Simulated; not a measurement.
Calculated with an electronic-structure code (gas phase, PBE0-D4/def2-TZVP geometries, no zero-point term in ΔE). CBS: MP2 limit from def2 TZ/QZ plus the TZ coupled-cluster correction, frozen cores. This one scheme is used for every species. Functionals use def2-TZVPP. B3LYP here is the variant with VWN-RPA as its local correlation; programs differ in this. One conformer a species, not always the lowest.

Consider the silylene formation by 1,1-elimination: `B[SiH2]OC[SiH3]` → `BOC[SiH3]` + `[SiH2]`.

(1) Is it downhill or uphill in electronic energy at CCSD(T)/CBS, and by how much? (Best estimate.)

(2) What do these levels give: r2SCAN-D4, B3LYP-D4, B2PLYP, r2SCAN, HF/def2-TZVPP, MP2/def2-QZVPP? (An estimate is asked.)

Largest T1 diagnostic among the species: 0.014.

## Answers

(1) The calculation gave: Uphill: ΔE = +1.53 eV.

(2) The calculation gave: r2SCAN-D4 1.71, B3LYP-D4 1.46, B2PLYP 1.43, r2SCAN 1.69, HF/def2-TZVPP 1.42, MP2/def2-QZVPP 1.66 eV.

From PBE to PBE0 (25 % exact exchange), in def2-TZVPP and without D4, ΔE moves by +0.13 eV. The D4 term adds +0.13 eV with B3LYP and +0.07 eV with PBE0; it sums over pairs of atoms, weighted by their polarisabilities, and B3LYP, whose exchange is more repulsive, gets the larger term.

Wall times of runs on species here (3 to 14 atoms): CCSD(T)/def2-QZVPP single point, 2.1 s on 2 threads; CCSD(T)/def2-TZVPP single point (3 runs), 0.35 s to 14 min each on 2 to 4 threads. They ran on Arm Neoverse V1 or Arm Neoverse V2 (where recorded). Some hosts were shared, so the times are rough. The program was a development build.
